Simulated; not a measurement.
The numbers below are computed, except where a source is named.
Species: Ca. Configuration: [Ne] 3s1.75 3p6 4s2 5s0.25 (fractional occupations, a model configuration).

Level of theory: scalar-relativistic Kohn-Sham, LDA (Slater exchange, Perdew-Wang correlation), spin-polarised, spherical densities, finite nucleus; open shells are filled with parallel spins first; Fermi nuclear charge, rms radius 3.4776 fm (a radial shooting solver on a logarithmic mesh with Libxc functionals).

Energy parts (hartree):
total: -678.25221
kinetic: 682.43123
electron-nucleus: -1610.56928
Hartree: 284.06017
exchange-correlation: -34.17433

Orbitals (lengths in bohr, moments of r in powers of bohr; r(max) is where P^2 peaks; r(90%) holds 90 % of the orbital's charge):
[
 {"orbital": "1s up", "occ.": "1", "eigenvalue (hartree)": "-144.8568", "r(max)": "0.05040", "<r>": "0.07702", "r(90%)": "0.138", "<r^2>": "0.007977"},
 {"orbital": "1s down", "occ.": "1", "eigenvalue (hartree)": "-144.8528", "r(max)": "0.05040", "<r>": "0.07702", "r(90%)": "0.138", "<r^2>": "0.007978"},
 {"orbital": "2s up", "occ.": "1", "eigenvalue (hartree)": "-15.31477", "r(max)": "0.3007", "<r>": "0.3655", "r(90%)": "0.569", "<r^2>": "0.1582"},
 {"orbital": "2s down", "occ.": "1", "eigenvalue (hartree)": "-15.31067", "r(max)": "0.3007", "<r>": "0.3655", "r(90%)": "0.569", "<r^2>": "0.1582"},
 {"orbital": "2p up", "occ.": "3", "eigenvalue (hartree)": "-12.42906", "r(max)": "0.2465", "<r>": "0.3283", "r(90%)": "0.542", "<r^2>": "0.1335"},
 {"orbital": "2p down", "occ.": "3", "eigenvalue (hartree)": "-12.42500", "r(max)": "0.2465", "<r>": "0.3283", "r(90%)": "0.542", "<r^2>": "0.1334"},
 {"orbital": "3s up", "occ.": "1", "eigenvalue (hartree)": "-1.83134", "r(max)": "0.9899", "<r>": "1.151", "r(90%)": "1.73", "<r^2>": "1.529"},
 {"orbital": "3s down", "occ.": "0.75", "eigenvalue (hartree)": "-1.81918", "r(max)": "0.9903", "<r>": "1.152", "r(90%)": "1.73", "<r^2>": "1.533"},
 {"orbital": "3p up", "occ.": "3", "eigenvalue (hartree)": "-1.13353", "r(max)": "1.040", "<r>": "1.258", "r(90%)": "1.94", "<r^2>": "1.868"},
 {"orbital": "3p down", "occ.": "3", "eigenvalue (hartree)": "-1.12250", "r(max)": "1.041", "<r>": "1.261", "r(90%)": "1.95", "<r^2>": "1.877"},
 {"orbital": "4s up", "occ.": "1", "eigenvalue (hartree)": "-0.17953", "r(max)": "3.182", "<r>": "3.758", "r(90%)": "5.61", "<r^2>": "16.20"},
 {"orbital": "4s down", "occ.": "1", "eigenvalue (hartree)": "-0.17838", "r(max)": "3.190", "<r>": "3.763", "r(90%)": "5.62", "<r^2>": "16.23"},
 {"orbital": "5s up", "occ.": "0.25", "eigenvalue (hartree)": "-0.02556", "r(max)": "10.62", "<r>": "11.88", "r(90%)": "17.3", "<r^2>": "158.8"},
 {"orbital": "5s down", "occ.": "0", "eigenvalue (hartree)": "-0.02295", "r(max)": "10.70", "<r>": "12.09", "r(90%)": "17.7", "<r^2>": "165.0"}
]

The highest occupied level is 5s up at -0.696 eV. The electron density at the nucleus is 6144 e/bohr^3 (large components only). The density falls to 0.001 e/bohr^3 at r = 4.95 bohr. The spin density at the nucleus is 8.008 e/bohr^3 (1s 0.068, 2s -0.006, 3s 7.871, 4s 0.010, 5s 0.065). Spin moment in Bohr magnetons: 0.5. Summed over all electrons, <r^2> = 87.17 bohr^2, which gives a Langevin (diamagnetic) susceptibility term of -69 x 10^-6 cm^3/mol.

Time and hardware: the run behind this needed 0.11 s on one thread (processor not recorded).
